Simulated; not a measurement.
Correlation energies from several functionals, in hartree. Species: Md94+ [He] 2s2 2p3; S4+ [Ne] 3s2; Rn [Rn]. Method: non-relativistic Kohn-Sham, exchange-only PBE, spin-polarised, spherical densities, point nucleus; computed with a radial shooting solver on a logarithmic mesh with Libxc functionals. Every spin shell is full or empty, so the densities are truly spherical. Functionals are evaluated on that one density, not self-consistently.

functional	Md94+	S4+	Rn
PW92	-0.98162	-1.0297	-8.9884
PZ	-0.96449	-1.0278	-8.9988
Chachiyo	-0.95611	-1.0127	-8.8918
PBE	-0.23121	-0.44757	-5.3197
LYP	-0.29922	-0.52085	-4.6668
P86	-0.71879	-0.51861	-5.9793
AM05	-0.88083	-0.92795	-8.4779
SCAN	-0.24406	-0.45495	-5.3434
r2SCAN	-0.24671	-0.45918	-5.3636
B95	-0.46264	-0.55399	-6.6030
Tao-Mo	-0.20553	-0.40833	-5.2005

Time and hardware: 3 timed runs behind this needed 0.12 to 0.42 s of wall time each, on one thread (processor not recorded).
